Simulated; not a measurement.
Values are calculated unless marked as measured or tabulated.
Valence configurations of neutral thorium (all share [Rn]). Code: a radial shooting solver on a logarithmic mesh with Libxc functionals. Model: scalar-relativistic Kohn-Sham, PBE, spin-polarised, spherical densities, finite nucleus; open shells are filled with parallel spins first (spin-orbit coupling, left out, can overturn this in heavy ions); Fermi nuclear charge, rms radius 5.7848 fm. Energies are relative to 6d2 7s2; eigenvalues in eV for spin up.

| valence | E (eV) | moment (Bohr magnetons) | e(5f) | e(6d) | e(7p) | e(7s) |
|---|---|---|---|---|---|---|
| 5f0.5 6d1.5 7s2 | -0.044 | 2 | -2.673 | -3.038 | - | -4.493 |
| 6d2 7s2 | 0.000 | 2 | - | -3.458 | - | -4.699 |
| 6d3 7s1 | 0.162 | 4 | - | -3.018 | - | -4.491 |
| 5f1 6d1 7s2 | 0.304 | 2 | -1.533 | -2.637 | - | -4.278 |
| 5f1 6d2 7s1 | 1.067 | 4 | -0.743 | -2.371 | - | -4.182 |
| 6d4 | 1.686 | 4 | - | -2.490 | - | - |
| 5f0.5 6d0.5 7s2 7p1 | 1.957 | 2 | -4.947 | -4.528 | -2.230 | -5.672 |
| 5f0.5 6d1.5 7s1 7p1 | 2.172 | 4 | -3.852 | -4.141 | -2.088 | -5.494 |
| 5f1 6d1 7p2 | 5.743 | 4 | -3.833 | -4.516 | -2.582 | - |

NIST lists [Rn] 6d2 7s2 as the ground configuration; this level of theory puts 5f0.5 6d1.5 7s2 lower, by 0.044 eV. The energies are those of spherical high-spin densities, not of single terms. No valid solution was reached for [Rn] 5f2 6d2.

Time and hardware: 10 timed runs behind this (1 unconverged or failed) lasted 0.23 to 1.5 s of wall time each (median 0.26 s), on one thread (processor not recorded).
